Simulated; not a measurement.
CH9GeNSi can be A, `C[SiH](N)[GeH3]`, or B, `[CH3][GeH2][SiH2]N`.

Calculated with an electronic-structure code (gas phase, PBE0-D4/def2-TZVP geometries, no zero-point term in ΔE). CCSD(T)/CBS adds triple-zeta CCSD(T) − MP2 to the extrapolated MP2 energy (def2 sets, frozen cores). Functionals use def2-TZVPP. B3LYP here is the variant with VWN-RPA as its local correlation; programs differ in this. For Ge outer-core shells are correlated without core-valence functions, which leaves a few kJ/mol of doubt a bond. Scalar relativity is left out up to krypton. One conformer a species, not always the lowest.

Which isomer does CCSD(T)/CBS put lower? Give the gap. (An estimate is asked.)

The calculation gave: A, by 4.8 kcal/mol.

Give E(B) − E(A) in kcal/mol with CCSD/def2-TZVPP, PBE-D4, B3LYP, BLYP-D4, r2SCAN-D4, PBE0-D4, CCSD(T)/def2-SVP. (An estimate is asked.)

The program gave: CCSD/def2-TZVPP 4.3, PBE-D4 5.5, B3LYP 4.8, BLYP-D4 5.2, r2SCAN-D4 5.8, PBE0-D4 5.5, CCSD(T)/def2-SVP 4.7. None reverses the order clearly.

Does the order hold for the free energy at 298.15 K (harmonic terms from PBE0-D4)? (An estimate is asked.)

The program gave: Yes: G(B) − G(A) = +4.7 kcal/mol, for one conformer each. Modes under 60 cm⁻¹, often nearly free rotors, make the harmonic entropy too high.

Largest T1 diagnostic: 0.011.

Leaving LDA and LC-ωPBE aside and taking each functional with its dispersion term where it has one, the values, not all of them listed here, spread over 2.0 kcal/mol, from B2PLYP to B97M-V. LDA lies +1.3 kcal/mol from PBE without D4.

Wall-clock times of runs on species here (13 atoms): BLYP-D4/def2-TZVPP single point (2 runs), 2.2 to 2.3 s each; PBE0-D4/def2-TZVPP single point (2 runs), 3.4 to 3.8 s each; B97M-V/def2-TZVPP single point (2 runs), 8 to 9 s each; CCSD(T)/def2-TZVPP single point (2 runs), 3 to 3.7 min each. They ran on 4 threads of AMD EPYC 7B13 or Intel Xeon Platinum 8259CL. The hosts were shared with other jobs. The program was a development build.
